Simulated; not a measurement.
Lr44+, 59 electrons, occupied as [Kr] 4d10 4f13. Method: scalar-relativistic Kohn-Sham, PBE, spin-polarised, spherical densities, finite nucleus; open shells are filled with parallel spins first (spin-orbit coupling, left out, can overturn this in heavy ions); Fermi nuclear charge, rms radius 5.95 fm (estimated from 0.836 A^(1/3) + 0.57 fm); computed with a radial shooting solver on a logarithmic mesh with Libxc functionals.

Radial electron density D(r) = 4 pi r^2 rho(r):

| r (bohr) | D(r) (e/bohr) | spin D(r) |
|---|---|---|
| 0.001624 | 68.46 | -0.000146 |
| 0.001831 | 76.83 | -0.000162 |
| 0.002064 | 85.73 | -0.000178 |
| 0.002327 | 95.04 | -0.000195 |
| 0.002624 | 104.6 | -0.000211 |
| 0.002958 | 114.2 | -0.000227 |
| 0.003336 | 123.6 | -0.000242 |
| 0.003761 | 132.4 | -0.000256 |
| 0.00424 | 140.2 | -0.000268 |
| 0.004781 | 146.8 | -0.000280 |
| 0.00539 | 151.7 | -0.000292 |
| 0.006078 | 154.5 | -0.000307 |
| 0.006853 | 155.1 | -0.000328 |
| 0.007726 | 153.5 | -0.000362 |
| 0.008711 | 149.9 | -0.000414 |
| 0.009822 | 145.0 | -0.000495 |
| 0.01107 | 139.7 | -0.000613 |
| 0.01249 | 135.2 | -0.000777 |
| 0.01408 | 133.0 | -0.000993 |
| 0.01587 | 134.3 | -0.00126 |
| 0.0179 | 140.2 | -0.00155 |
| 0.02018 | 150.8 | -0.00184 |
| 0.02275 | 165.2 | -0.00205 |
| 0.02565 | 181.3 | -0.00207 |
| 0.02892 | 196.0 | -0.00171 |
| 0.03261 | 205.9 | -0.000656 |
| 0.03677 | 208.2 | 0.00164 |
| 0.04146 | 202.2 | 0.00620 |
| 0.04674 | 189.8 | 0.0150 |
| 0.0527 | 175.7 | 0.0314 |
| 0.05942 | 165.7 | 0.0619 |
| 0.067 | 164.6 | 0.117 |
| 0.07554 | 173.6 | 0.211 |
| 0.08517 | 188.1 | 0.367 |
| 0.09603 | 200.0 | 0.609 |
| 0.1083 | 200.6 | 0.963 |
| 0.1221 | 186.8 | 1.44 |
| 0.1376 | 163.0 | 2.04 |
| 0.1552 | 139.6 | 2.71 |
| 0.175 | 127.1 | 3.37 |
| 0.1973 | 128.5 | 3.90 |
| 0.2224 | 137.6 | 4.17 |
| 0.2508 | 142.5 | 4.09 |
| 0.2828 | 133.9 | 3.65 |
| 0.3188 | 110.7 | 2.95 |
| 0.3595 | 79.12 | 2.12 |
| 0.4053 | 48.41 | 1.35 |
| 0.457 | 25.10 | 0.742 |
| 0.5152 | 10.89 | 0.349 |
| 0.5809 | 3.902 | 0.137 |
| 0.655 | 1.132 | 0.0440 |
| 0.7385 | 0.2596 | 0.0112 |
| 0.8327 | 0.04586 | 0.00217 |
| 0.9388 | 0.006052 | 0.000312 |

D(r) has 4 maxima, at r = 0.00669, 0.0359, 0.102, 0.249 bohr, and minima at 0.0144, 0.0639, 0.184 bohr, inside which lie 1.81, 10.71, 30.75 electrons.

The calculation behind this took 0.23 s on one thread (processor not recorded).
